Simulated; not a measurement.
Results at the PBE0-D4/def2-TZVP geometry: HOMO energy (B3LYP/def2-TZVPP) -7.68 eV; LUMO energy (PBE0/def2-TZVPP) -0.01 eV; HOMO energy (ωB97M-V/def2-TZVPP) -10.22 eV.

Each molecule was computed in one conformer, which needn't be the lowest.

(1) Which molecule gave them?
A. `C[NH2+][B-](Cl)(Cl)Cl`
B. `[Cl][In-]([Cl])([Cl])[SeH2+]`
C. `[CH3][Al-]([PH3+])([Cl])[Cl]`
D. `[OH2+][In-]([F])([F])[F]`

## Answers

(1) A. The others give `[CH3][Al-]([PH3+])([Cl])[Cl]`: -7.78, -0.59, -10.21; `[Cl][In-]([Cl])([Cl])[SeH2+]`: -8.52, -2.07, -10.93; `[OH2+][In-]([F])([F])[F]`: -10.15, -2.26, -12.94.

B3LYP here is the variant with VWN-RPA as its local correlation; programs differ in this.

Wall times of runs on species here: PBE0-D4/def2-TZVP vibrational analysis (4 runs), 68 s to 3.6 min each. They ran on 4 threads of various Arm Neoverse and Intel Xeon processors. Shared hosts; development build.
